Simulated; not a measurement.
The numbers below are computed, except where a source is named.
The gallium ion Ga3+, 28 electrons, occupied as [Ne] 3s2 3p4 3d10 4d2 (not the ground configuration).

Level of theory: scalar-relativistic Kohn-Sham, OLYP, spin-polarised, spherical densities, point nucleus; open shells are filled with parallel spins first (a radial shooting solver on a logarithmic mesh with Libxc functionals).

Energy parts (hartree):
| part | energy |
|---|---|
| total | -1933.28829 |
| kinetic | 1966.36287 |
| electron-nucleus | -4598.10710 |
| Hartree | 772.49393 |
| exchange-correlation | -74.03799 |

Orbitals (lengths in bohr, moments of r in powers of bohr; <r^-3> diverges for s and p1/2):
\begin{tabular}{lrrrrr}
orbital & occ. & eigenvalue (hartree) & <1/r> & <r^-3> & <r> \\ \hline
1s up & 1 & -378.7219 & 31.30 & - & 0.04860 \\
1s down & 1 & -378.6710 & 31.30 & - & 0.04860 \\
2s up & 1 & -48.96562 & 6.854 & - & 0.2176 \\
2s down & 1 & -48.92144 & 6.854 & - & 0.2175 \\
2p up & 3 & -43.00314 & 6.724 & 894.1 & 0.1904 \\
2p down & 3 & -42.93720 & 6.723 & 893.4 & 0.1904 \\
3s up & 1 & -7.85520 & 2.225 & - & 0.6395 \\
3s down & 1 & -7.71496 & 2.215 & - & 0.6420 \\
3p up & 3 & -6.02426 & 2.086 & 124.3 & 0.6580 \\
3p down & 1 & -5.88671 & 2.075 & 122.9 & 0.6620 \\
3d up & 5 & -3.00612 & 1.804 & 13.83 & 0.7039 \\
3d down & 5 & -2.88903 & 1.787 & 13.62 & 0.7141 \\
4s up & 0 & -1.74373 & 0.7388 & - & 1.798 \\
4s down & 0 & -1.72354 & 0.7470 & - & 1.776 \\
4p up & 0 & -1.34698 & 0.6379 & 13.47 & 2.045 \\
4p down & 0 & -1.31621 & 0.6547 & 14.40 & 2.001 \\
4d up & 2 & -0.80652 & 0.4759 & 1.111 & 2.690 \\
\end{tabular}

The highest occupied level is 4d up at -21.946 eV. The configuration is held as typed, so some empty levels lie below it. The density falls to 0.001 e/bohr^3 at r = 4.15 bohr. Summed over all electrons, <r^2> = 26.00 bohr^2, which gives a Langevin (diamagnetic) susceptibility term of -20.6 x 10^-6 cm^3/mol.

Run time: the calculation behind this took 0.19 s on one thread (processor not recorded).
